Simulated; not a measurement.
System: HSiO$_{2}$, charge 1, singlet. HSiO2+ (SMILES O=[Si]=[OH+]).
B3LYP-D3(BJ)/def2-TZVP minimum from the program:
```
Si
O 1 1.4940
O 1 1.5373 2 174.81
H 3 0.9721 1 141.10 2 180.00
```
Charge +1, spin multiplicity 1.

Total energies in cc-pV(T+d)Z, 16 correlated electrons, 7 frozen orbitals. Open shells are spin-unrestricted; no spin-orbit coupling. Cores are frozen in correlated methods. No relativity. The T1 diagnostic of HO2Si+ (O=[Si]=[OH+], singlet) is 0.023 in CCSD and 0.024 in CCSDT.

```
method    program  energy (Eh)  minus CCSDT(Q) (mEh)
--------  -------  -----------  --------------------
HF        unnamed   -439.00815                598.59
MP2       unnamed   -439.58450                 22.24
CCSD      unnamed   -439.57768                 29.06
CCSD(T)   unnamed   -439.60431                  2.43
CCSDT(Q)  unnamed   -439.60674                  0.00
```

Rough core times of the program's runs on a shared machine: CCSD(T) under 20 s, CCSDT(Q) 30 min.
